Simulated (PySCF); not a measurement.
Compound: C₁₃H₇FO.
SMILES with atom numbers: `[O:1]=[C:2]1[c:3]2[cH:4][cH:5][cH:6][cH:7][c:8]2-[c:9]2[c:10]([F:11])[cH:12][cH:13][cH:14][c:15]21` (hydrogens: H16 on C4; H17 on C5; H18 on C6; H19 on C7; H20 on C12; H21 on C13; H22 on C14)

Theory: PySCF, PBE0-D3(BJ)/def2-SVP geometry optimisation, gas phase.

**Question.** List the bond lengths, angles and torsions at this level.

**Answer.** 
| bond | length (bohr) | order |
| --- | --- | --- |
| O1=C2 | 2.280 | double |
| C2–C3 | 2.826 | single |
| C3–C4 | 2.618 | aromatic |
| C4–C5 | 2.644 | aromatic |
| C5–C6 | 2.638 | aromatic |
| C6–C7 | 2.647 | aromatic |
| C7–C8 | 2.625 | aromatic |
| C8–C9 | 2.786 | single |
| C9–C10 | 2.617 | aromatic |
| C10–F11 | 2.519 | single |
| C10–C12 | 2.638 | aromatic |
| C12–C13 | 2.635 | aromatic |
| C13–C14 | 2.646 | aromatic |
| C14–C15 | 2.616 | aromatic |
| C2–C15 | 2.836 | single |
| C3–C8 | 2.659 | aromatic |
| C9–C15 | 2.658 | aromatic |
| C4–H16 | 2.064 | single |
| C5–H17 | 2.064 | single |
| C6–H18 | 2.065 | single |
| C7–H19 | 2.061 | single |
| C12–H20 | 2.063 | single |
| C13–H21 | 2.064 | single |
| C14–H22 | 2.063 | single |

Orders are formal, as drawn. A selection of angles:
| angle | degrees |
| --- | --- |
| O1–C2–C3 | 127.8 |
| O1–C2–C15 | 127.2 |
| C3–C2–C15 | 105.0 |
| C2–C3–C4 | 129.2 |
| C2–C3–C8 | 109.2 |
| C4–C3–C8 | 121.6 |
| C3–C4–C5 | 118.2 |
| C4–C5–C6 | 120.4 |
| C5–C6–C7 | 121.5 |
| C6–C7–C8 | 118.1 |
| C7–C8–C9 | 131.6 |
| C3–C8–C7 | 120.3 |
| C3–C8–C9 | 108.1 |
| C8–C9–C10 | 132.3 |
| C8–C9–C15 | 109.3 |
| C10–C9–C15 | 118.4 |
| C9–C10–F11 | 120.3 |
| C9–C10–C12 | 120.4 |
| F11–C10–C12 | 119.3 |
| C10–C12–C13 | 120.1 |
| C12–C13–C14 | 120.6 |
| C13–C14–C15 | 118.0 |
| C2–C15–C14 | 129.2 |
| C2–C15–C9 | 108.4 |
| C9–C15–C14 | 122.4 |

Torsions: O1–C2–C3–C4 0° (synperiplanar); C7–C8–C9–C10 0° (synperiplanar); O1–C2–C15–C14 0° (synperiplanar).

The 5-membered ring C2–C3–C8–C9–C15 has internal angles of 105.0° to 109.3° (sum 540°, against 540° for a flat polygon); it is planar, 0.00 Å rms from its mean plane, widest ring torsion 0°. The 15 heavy atoms lie in one plane (0.000 Å rms). Of the pairs four or more bonds apart, F11···H19 is among the closest relative to their van der Waals radii: 2.61 Å, 98 % of the sum of Bondi's values. The 6-membered ring C9–C10–C12–C13–C14–C15 has internal angles of 118.0° to 122.4°; it is planar, 0.00 Å rms from its mean plane, widest ring torsion 0°. The 15 C–C bonds span 1.384 Å (C14–C15, aromatic) to 1.501 Å (C2–C15, drawn single), a spread of 0.117 Å. The 6-membered ring C3–C4–C5–C6–C7–C8 has internal angles of 118.1° to 121.6° (sum 720°, against 720° for a flat polygon); it is planar, 0.00 Å rms from its mean plane, widest ring torsion 0°.

Point group: Cs (every atom within 0.08 Å of its image). Whether it is a minimum is left open (no frequencies).

Hardware: one thread of an Intel Xeon at 2.70 GHz, no GPU, shared host. Cost: 6.3 min of wall time, 1.4 GiB resident at most. These figures are those of the optimisation.
